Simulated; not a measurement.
The niobium ion Nb4+, configuration [Kr] 5d1 (not the ground configuration).

Calculated with a radial shooting solver on a logarithmic mesh with Libxc functionals: scalar-relativistic Kohn-Sham, PBEsol, spin-unpolarised, spherical densities, finite nucleus; Fermi nuclear charge, rms radius 4.324 fm.

Energy parts (Ry):
total: -7626.97031
kinetic: 7852.67220
electron-nucleus: -18232.33846
Hartree: 2982.30141
exchange-correlation: -229.60546

Orbitals (lengths in bohr, moments of r in powers of bohr; r(90%) holds 90 % of the orbital's charge):
orbital	occ.	eigenvalue (Ry)	<r^4>	r(90%)	<r>
1s	2	-1385.547	8.000e-06	0.0647	0.03611
2s	2	-197.3711	0.001495	0.244	0.1581
2p	6	-176.7143	0.001072	0.224	0.1378
3s	2	-36.28998	0.07877	0.656	0.4433
3p	6	-29.53904	0.08765	0.674	0.4457
3d	10	-18.50085	0.09922	0.693	0.4324
4s	2	-8.13592	3.009	1.63	1.125
4p	6	-6.29635	4.495	1.80	1.231
4d	0	-3.61849	12.31	2.32	1.539
5s	0	-2.82061	75.65	3.64	2.561
5d	1	-1.62192	316.6	5.19	3.671

The highest occupied level is 5d at -22.067 eV. The configuration is held as typed, so some empty levels lie below it. The electron density at the nucleus is 8.394e+04 e/bohr^3 (large components only). Summed over all electrons, <r^2> = 32.56 bohr^2, which gives a Langevin (diamagnetic) susceptibility term of -25.8 x 10^-6 cm^3/mol.

Timing: the run behind this took 0.1 s on one thread (processor not recorded).
